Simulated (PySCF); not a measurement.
The same groups moved round the core (norbornane mercapto+boryl). All species are isolated molecules in the gas phase. One relaxed conformer stands for each flexible species; it need not be the lowest. Strings in code marks are SMILES. All members: neutral, multiplicity 1. Level: PBE0-D3(BJ)/def2-TZVP // PBE0-D3(BJ)/def2-SVP (PySCF), beside PBE-D3(BJ)/def2-TZVP // PBE0-D3(BJ)/def2-SVP (PySCF) at the same geometries.  Orbital energies are measured against the vacuum level.

```
species                                                                            HOMO, PBE (eV)  HOMO, PBE0-D3(BJ) (eV)
---------------------------------------------------------------------------------  --------------  ----------------------
`B[C@@H]1C[C@@H]2CC[C@H]1[C@@H]2S` (H–B–C–C torsion -27°, C–C–S–H torsion -60°)             -5.58                   -6.78
`B[C@@H]1C[C@@H]2C[C@H]1[C@H](S)C2` (H–B–C–C torsion -30°, C–C–S–H torsion -176°)           -5.54                   -6.73
`B[C@@H]1C[C@@H]2C[C@H]1C[C@@H]2S` (H–B–C–C torsion 151°, C–C–S–H torsion -63°)             -5.52                   -6.74
`B[C@]12CC[C@H](CC1)[C@@H]2S` (H–B–C–C torsion -86°, C–C–S–H torsion 179°)                  -5.52                   -6.74
`B[C@@H]1[C@@H]2CC[C@H]1[C@H](S)C2` (H–B–C–C torsion -32°, C–C–S–H torsion -64°)            -5.47                   -6.69
`B[C@@H]1[C@@H]2CC[C@@H](C2)[C@H]1S` (H–B–C–C torsion -29°, C–C–S–H torsion -59°)           -5.47                   -6.68
`B[C@@H]1C[C@@]2(S)CC[C@@H]1C2` (H–B–C–C torsion -32°, C–C–S–H torsion -56°)                -5.46                   -6.67
`B[C@@H]1[C@H]2CC[C@]1(S)CC2` (H–B–C–C torsion 145°, C–C–S–H torsion -67°)                  -5.42                withheld
```

Problem. Fit y = a + b·x, y being the HOMO at the first level, to the 7 complete rows by least squares, with x = the PBE value in eV. Give a, b and the rms residual, and predict the withheld value.

Solution. Means of the 7 rows: x̄ = -5.5086, ȳ = -6.7186 eV. Σ(x − x̄)² = 0.011686 and Σ(x − x̄)(y − ȳ) = 0.010186, so b = 0.872 and a = ȳ − b·x̄ = -1.915 eV. The rms residual is 0.009 eV. At x = -5.42 the line gives -6.64 eV, outside the range of the fitted rows. The run for `B[C@@H]1[C@H]2CC[C@]1(S)CC2` (H–B–C–C torsion 145°, C–C–S–H torsion -67°) gave -6.63 eV, so the line is off by 0.01 eV, within twice the rms residual.

Codes: PySCF.
